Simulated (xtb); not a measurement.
xtb input (GFN1-xTB):

```bash
xtb mol.xyz --gfn 1 --sp --chrg -1 --uhf 0
```
mol.xyz:
```
7

C      1.93247872    -0.08126440     0.33074858
C      0.69176641    -0.29335810     0.02596781
C     -0.61454548    -0.46758402    -0.12127848
O     -1.56059938     0.62372403    -0.10743010
H      2.60144646     0.10003207    -0.52662456
H     -1.13045468    -1.41076118    -0.23471314
H     -1.04439465     1.37417593     0.20815091
```

Output:

```
           -------------------------------------------------
          |                Calculation Setup                |
           -------------------------------------------------

           -------------------------------------------------
          |                 G F N 1 - x T B                 |
           -------------------------------------------------

        Reference                      10.1021/acs.jctc.7b00118
      * Hamiltonian:
        H0-scaling (s, p, d)           1.850000    2.250000    2.000000
        zeta-weighting                 0.000000
      * Dispersion:
        s8                             2.400000
        a1                             0.630000
        a2                             5.000000
        s9                             0.000000
      * Repulsion:
        kExp                           1.500000
        rExp                           1.000000
      * Coulomb:
        alpha                          2.000000
        third order                    atomic
        anisotropic                    false
      * Halogen bond correction:
        rad-scale                      1.300000
        damping                        0.440000

          ...................................................
          :                      SETUP                      :
          :.................................................:
          :  # basis functions                  22          :
          :  # atomic orbitals                  22          :
          :  # shells                           14          :
          :  # electrons                        22          :
          :  # halogen bonds                     0          :
          :  max. iterations                   250          :
          :  Hamiltonian                  GFN1-xTB          :
          :  restarted?                      false          :
          :  GBSA solvation                  false          :
          :  PC potential                    false          :
          :  electronic temp.          300.0000000     K    :
          :  accuracy                    1.0000000          :
          :  -> integral cutoff          0.2500000E+02      :
          :  -> integral neglect         0.1000000E-07      :
          :  -> SCF convergence          0.1000000E-05 Eh   :
          :  -> wf. convergence          0.2000000E-04 e    :
          :  Broyden damping             0.4000000          :
          :  net charge                         -1          :
          :  unpaired electrons                  0          :
          ...................................................

 iter      E             dE          RMSdq      gap      omega  full diag
   1    -12.8537622 -0.128538E+02  0.969E+00    3.41       0.0  T
   2    -12.8908731 -0.371110E-01  0.580E+00    3.67       1.0  T
   3    -12.8875030  0.337011E-02  0.166E+00    3.40       1.0  T
   4    -12.8941200 -0.661699E-02  0.135E-01    3.56       1.0  T
   5    -12.8941946 -0.746107E-04  0.437E-02    3.55       1.0  T
   6    -12.8941979 -0.322796E-05  0.364E-03    3.55      10.4  T
   7    -12.8941979 -0.317072E-07  0.104E-03    3.55      36.4  T
   8    -12.8941979 -0.185692E-08  0.187E-04    3.55     201.6  T
   9    -12.8941979 -0.168280E-09  0.699E-05    3.55     540.4  T

   *** convergence criteria satisfied after 9 iterations ***

         #    Occupation            Energy/Eh            Energy/eV
      -------------------------------------------------------------
         1        2.0000           -0.5518317             -15.0161
       ...           ...                  ...                  ...
         5        2.0000           -0.3338433              -9.0843
         6        2.0000           -0.3148101              -8.5664
         7        2.0000           -0.2930779              -7.9751
         8        2.0000           -0.2562684              -6.9734
         9        2.0000           -0.1905746              -5.1858
        10        2.0000           -0.1740011              -4.7348
        11        2.0000           -0.1036352              -2.8201 (HOMO)
        12                          0.0268504               0.7306 (LUMO)
        13                          0.0616997               1.6789
        14                          0.1008482               2.7442
        15                          0.1234900               3.3603
        16                          0.1608587               4.3772
       ...                                ...                  ...
        22                          1.2461283              33.9089
      -------------------------------------------------------------
                  HL-Gap            0.1304856 Eh            3.5507 eV
             Fermi-level           -0.0383924 Eh           -1.0447 eV

 SCC (total)                   0 d,  0 h,  0 min,  0.009 sec
 SCC setup                      ...        0 min,  0.000 sec (  3.781%)
 Dispersion                     ...        0 min,  0.000 sec (  1.343%)
 classical contributions        ...        0 min,  0.000 sec (  0.540%)
 integral evaluation            ...        0 min,  0.002 sec ( 22.654%)
 iterations                     ...        0 min,  0.004 sec ( 40.676%)
 molecular gradient             ...        0 min,  0.002 sec ( 26.292%)
 printout                       ...        0 min,  0.000 sec (  4.325%)

         :::::::::::::::::::::::::::::::::::::::::::::::::::::
         ::                     SUMMARY                     ::
         :::::::::::::::::::::::::::::::::::::::::::::::::::::
         :: total energy             -12.731326022559 Eh    ::
         :: gradient norm              0.038077709341 Eh/a0 ::
         :: HOMO-LUMO gap              3.550694392940 eV    ::
         ::.................................................::
         :: SCC energy               -12.894197896938 Eh    ::
         :: -> electrostatic           0.174211615874 Eh    ::
         :: repulsion energy           0.164474554900 Eh    ::
         :: dispersion energy         -0.001602680521 Eh    ::
         :: halogen bond corr.         0.000000000000 Eh    ::
         :: add. restraining           0.000000000000 Eh    ::
         :: total charge              -1.000000000000 e     ::
         :::::::::::::::::::::::::::::::::::::::::::::::::::::

           -------------------------------------------------
          |                Property Printout                |
           -------------------------------------------------

    * Orbital Energies and Occupations

         #    Occupation            Energy/Eh            Energy/eV
      -------------------------------------------------------------
         1        2.0000           -0.5518317             -15.0161
         2        2.0000           -0.4173798             -11.3575
         3        2.0000           -0.3819962             -10.3946
         4        2.0000           -0.3507780              -9.5452
         5        2.0000           -0.3338433              -9.0843
         6        2.0000           -0.3148101              -8.5664
         7        2.0000           -0.2930779              -7.9751
         8        2.0000           -0.2562684              -6.9734
         9        2.0000           -0.1905746              -5.1858
        10        2.0000           -0.1740011              -4.7348
        11        2.0000           -0.1036352              -2.8201 (HOMO)
        12                          0.0268504               0.7306 (LUMO)
        13                          0.0616997               1.6789
        14                          0.1008482               2.7442
        15                          0.1234900               3.3603
        16                          0.1608587               4.3772
        17                          0.3250747               8.8457
Note: The following floating-point exceptions are signalling: IEEE_DENORMAL
normal termination of xtb
        18                          0.5193654              14.1327
        19                          0.5699735              15.5098
        20                          0.5855992              15.9350
        21                          0.6690632              18.2061
        22                          1.2461283              33.9089
      -------------------------------------------------------------
                  HL-Gap            0.1304856 Eh            3.5507 eV
             Fermi-level           -0.0383924 Eh           -1.0447 eV

  Mulliken/CM5 charges         n(s)   n(p)   n(d)
     1C    -0.50695 -0.55353   1.275  3.232  0.000
     2C    -0.09969 -0.10788   1.115  2.984  0.000
     3C     0.01221 -0.02252   0.960  3.027  0.000
     4O    -0.61366 -0.81188   1.718  4.896  0.000
     5H    -0.03543  0.01586   1.035  0.000  0.000
     6H    -0.05037  0.01246   1.050  0.000  0.000
     7H     0.29389  0.46749   0.706  0.000  0.000

Wiberg/Mayer (AO) data.
largest (>0.10) Wiberg bond orders for each atom

 ---------------------------------------------------------------------------
     #   Z sym  total        # sym  WBO       # sym  WBO       # sym  WBO
 ---------------------------------------------------------------------------
     1   6 C    3.444 --     2 C    2.215     5 H    0.973     3 C    0.179
     2   6 C    3.974 --     1 C    2.215     3 C    1.680
     3   6 C    3.755 --     2 C    1.680     6 H    0.967     4 O    0.881
                             1 C    0.179
     4   8 O    1.889 --     7 H    0.907     3 C    0.881
     5   1 H    1.034 --     1 C    0.973
     6   1 H    1.016 --     3 C    0.967
     7   1 H    0.942 --     4 O    0.907
 ---------------------------------------------------------------------------

Topologies differ in total number of bonds
Writing topology from bond orders to xtbtopo.mol

 dipole moment from electron density (au)
     X       Y       Z
  -0.9451   0.4792  -0.4164  total (Debye):    2.894

           -------------------------------------------------
          | TOTAL ENERGY              -12.731326022559 Eh   |
          | GRADIENT NORM               0.038077709341 Eh/α |
          | HOMO-LUMO GAP               3.550694392940 eV   |
           -------------------------------------------------

------------------------------------------------------------------------
------------------------------------------------------------------------
 total:
 SCF:
```

It need not be the lowest isomer of its formula. Whether it binds its extra electron was not tested at this geometry.
